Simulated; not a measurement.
Zn V, 26 electrons, occupied as [Ar] 3d8. All-electron calculation, scalar-relativistic Kohn-Sham, LDA (Slater exchange, Perdew-Wang correlation), spin-polarised, spherical densities, point nucleus; open shells are filled with parallel spins first. Program: a radial shooting solver on a logarithmic mesh with Libxc functionals.

Local quantities along the radius. ELF = 1/(1 + alpha^2) is the electron localisation function; alpha = (tau - tau_W)/tau_unif compares the Pauli kinetic energy density with that of the uniform gas (summed over spins); s = |grad rho|/(2 (3 pi^2)^(1/3) rho^(4/3)) is the reduced gradient. tau is taken from the large components.

r (bohr),ELF,alpha,s
0.003642,1.000,0.01913,0.4639
0.004743,1.000,0.02062,0.4560
0.006127,0.999,0.02287,0.4549
0.007914,0.999,0.02635,0.4605
0.01031,0.999,0.03201,0.4737
0.01331,0.998,0.04105,0.4951
0.01733,0.997,0.05734,0.5282
0.02239,0.992,0.08719,0.5737
0.02916,0.978,0.1512,0.6369
0.03766,0.921,0.2921,0.7100
0.04865,0.725,0.6167,0.7664
0.06335,0.397,1.232,0.7146
0.08183,0.290,1.565,0.4907
0.1066,0.463,1.076,0.3049
0.1376,0.720,0.6235,0.3288
0.1778,0.806,0.4899,0.4690
0.2315,0.664,0.7113,0.6559
0.2991,0.278,1.612,0.6600
0.3894,0.278,1.612,0.2871
0.503,0.635,0.7576,0.2477
0.6498,0.776,0.5366,0.4229
0.8461,0.722,0.6212,0.6782
1.093,0.493,1.014,1.057
1.423,0.174,2.178,1.759
1.838,0.032,5.473,3.196
2.394,0.003,17.82,7.094
3.092,0.000,83.29,19.66
3.994,0.000,707.1,74.41

On this mesh the ELF has minima near r = 0.082, 0.34 bohr, which separate the shells, and maxima near 0.18 (0.81), 0.65 (0.78).

The run behind this took 0.17 s of wall time on one thread of Intel Xeon Platinum 8559C. The host was shared with other jobs.
